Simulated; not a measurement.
Calculated with an electronic-structure code (gas phase, PBE0-D4/def2-TZVP geometries, no zero-point term in ΔE). CCSD(T)/CBS is the MP2 limit (def2-TZVPP, def2-QZVPP) plus CCSD(T) − MP2 in def2-TZVPP, frozen cores. This one scheme is used for every species. DFT in def2-TZVPP. Each species was taken in one conformer, which may not be the lowest.

Consider the redistribution: `OB(S)S` + `CO[Si]N` → `COB(O)S` + `N[Si]S`.

| level | ΔE (kJ/mol) |
| --- | --- |
| PBE-D4 | -36.3 |
| ωB97X-V | -32.9 |
| r2SCAN | -36.2 |
| CCSD(T)/def2-TZVPP | -34.0 |

Q: What does CCSD(T)/CBS give? (Best estimate.)

A: the program gave: -34.6 kJ/mol. The listed levels differ from it by -1.7, 1.7, -1.6, 0.6 kJ/mol.

Largest T1 diagnostic among the species: 0.014.

In def2-TZVPP, CCSD(T) changes the Hartree–Fock value by +4.2 kJ/mol (the triples alone add +0.4 kJ/mol) and MP2 changes it by +6.6 kJ/mol.

CCSD(T)/CBS has its own doubt, a few kJ/mol and more with outer-core shells, so smaller differences from it don't rank the levels.

Wall times of runs on species here: PBE0-D4/def2-TZVP vibrational analysis (2 runs), 22 to 50 s each. They ran on 4 threads of Arm Neoverse V2. Shared hosts; development build.
